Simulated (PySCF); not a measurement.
Match the calculated data to a structure.

All candidates are C7H9N.

* NMR, other nuclei: isotropic shieldings of nuclei other than C and H, by class: -28 (1 N) ppm [GIAO PBE0/pcSseg-1]
* UV, strongest line: among the 6 lowest singlet transitions: S3 at 6.98 eV (178 nm, f = 0.180) [TDDFT PBE0/def2-SVPD]
* Dipole: 4.41 D [PBE0/def2-SVPD]
* UV, first state: lowest singlet excitation: 6.34 eV (196 nm, f = 0.001) [TDDFT PBE0/def2-SVPD]
* 1H NMR: chemical shifts (computed TMS as zero) by class: 5.48 (1 H), 2.95 (1 H), 2.94 (1 H), 2.92 (1 H), 2.82 (1 H), 2.72 (1 H), 1.88 (3 H) ppm [GIAO PBE0/pcSseg-1]
* Triplet: lowest triplet excitation (Tamm–Dancoff): 4.35 eV [TDA PBE0/def2-SVPD]
* 13C NMR: chemical shifts (computed TMS as zero) by class: 146.8 (1 C), 130.2 (1 C), 128.4 (1 C), 48.3 (1 C), 44.7 (1 C), 25.2 (1 C), 18.9 (1 C) ppm [GIAO PBE0/pcSseg-1]
* Rotational structure: rotational constants A, B, C: 4.889, 1.316, 1.119 GHz [GFN2-xTB]
* Polarisability: 82.0 au [PBE0/def2-SVPD]

Electronic properties: PySCF, gas phase, density fitting. Levels stand in brackets. Isolated species at its GFN2-xTB geometry (one conformer only). NMR values are class means; diastereotopic atoms form classes of their own.

**Question.** Which candidate is it?
A. `C=N[C@@H]1[C@@H]2C=CC[C@@H]21`
B. `[H]\N=C/C=C/C=C/C=C`
C. `CC1=CC[C@H](C#N)C1`
D. `CN[C@]12C=C[C@H]1C=C2`

**Answer.** C. It is `CC1=CC[C@H](C#N)C1`. Numbering: `[CH3:1][C:2]1=[CH:3][CH2:4][C@H:5]([C:6]#[N:7])[CH2:8]1`. Its formula, C7H9N, gives 4 degrees of unsaturation: 1 ring and 3 π bonds in the structure found. 7 carbons fall into 7 classes; from least to most shielded: fully substituted alkene carbon [C2] (146.8 ppm), alkene CH carbon [C3] (130.2 ppm), nitrile carbon [C6] (128.4 ppm), allylic carbon [C8] (48.3 ppm), allylic carbon [C4] (44.7 ppm), sp3 carbon next to a nitrile [C5] (25.2 ppm), allylic carbon [C1] (18.9 ppm). Hydrogen classes from least to most shielded: 1 H on an alkene CH carbon, C3 (5.48 ppm), 1 H on an allylic carbon, C4 (2.95 ppm), 1 H on an allylic carbon, C4 (2.94 ppm), 1 H on an sp3 carbon next to a nitrile, C5 (2.92 ppm), 1 H on an allylic carbon, C8 (2.82 ppm), 1 H on an allylic carbon, C8 (2.72 ppm), 3 H on an allylic carbon, C1 (1.88 ppm). The other shieldings belong to: -28 ppm, nitrile nitrogen [N7]. The optimised geometry has point group C1 and is an asymmetric top.

The others, at the same levels:
- `CN[C@]12C=C[C@H]1C=C2` fails: it has 5 carbon classes against 7; its computed 13C shifts are 157.0 (2 C), 156.1 (2 C), 80.6 (1 C), 55.5 (1 C), 35.4 (1 C) ppm, 1H shifts are 7.08 (2 H), 6.96 (2 H), 3.99 (1 H), 2.53 (3 H), 0.79 (1 H) ppm and rotational constant A is 3.660 GHz (against 4.889 GHz).
- `[H]\N=C/C=C/C=C/C=C` fails: its computed 13C shifts are 173.2 (1 C), 148.3 (1 C), 147.2 (1 C), 145.2 (1 C), 140.5 (1 C), 138.5 (1 C), 129.5 (1 C) ppm, 1H shifts are 10.81 (1 H), 8.20 (1 H), 6.73 (1 H), 6.68 (1 H), 6.64 (1 H), 6.51 (1 H), 5.87 (1 H), 5.74 (1 H), 5.67 (1 H) ppm and lowest singlet excitation is 3.97 eV (312 nm, f = 0.001) (against 6.34 eV).
- `C=N[C@@H]1[C@@H]2C=CC[C@@H]21` fails: its computed 13C shifts are 152.4 (1 C), 142.1 (1 C), 134.4 (1 C), 52.5 (1 C), 41.1 (1 C), 37.6 (1 C), 31.5 (1 C) ppm, 1H shifts are 7.96 (1 H), 7.19 (1 H), 5.90 (1 H), 5.82 (1 H), 2.71 (1 H), 2.62 (1 H), 2.61 (1 H), 2.55 (1 H), 2.12 (1 H) ppm and lowest singlet excitation is 4.79 eV (259 nm, f = 0.009) (against 6.34 eV).

Each candidate is one conformer, not necessarily the lowest. Dipoles, sizes and rotational constants follow the conformer. The torsions of the flexible species, by atom-mapped SMILES:
- `[CH3:1][NH:2][C@:3]12[CH:4]=[CH:5][C@H:6]1[CH:7]=[CH:8]2`: C1–N2–C3–C4 42°
- `[H]\[N:8]=[CH:7]/[CH:6]=[CH:5]/[CH:4]=[CH:3]/[CH:2]=[CH2:1]`: C1–C2–C3–C4 180°, C3–C4–C5–C6 180°, C5–C6–C7–N8 180°

The conformers of `CC1=CC[C@H](C#N)C1` and `C=N[C@@H]1[C@@H]2C=CC[C@@H]21` aren't listed.

Wall times with 17 atoms in the input: PBE0/pcSseg-1 NMR shielding (4 runs), 26 to 38 s each; TDDFT PBE0/def2-SVPD (3 runs), 28 to 57 s each. They ran on one thread of various AMD EPYC, Arm Neoverse and Intel Xeon processors (where recorded). This isn't a like-for-like benchmark. Some hosts were shared, so the times are rough.
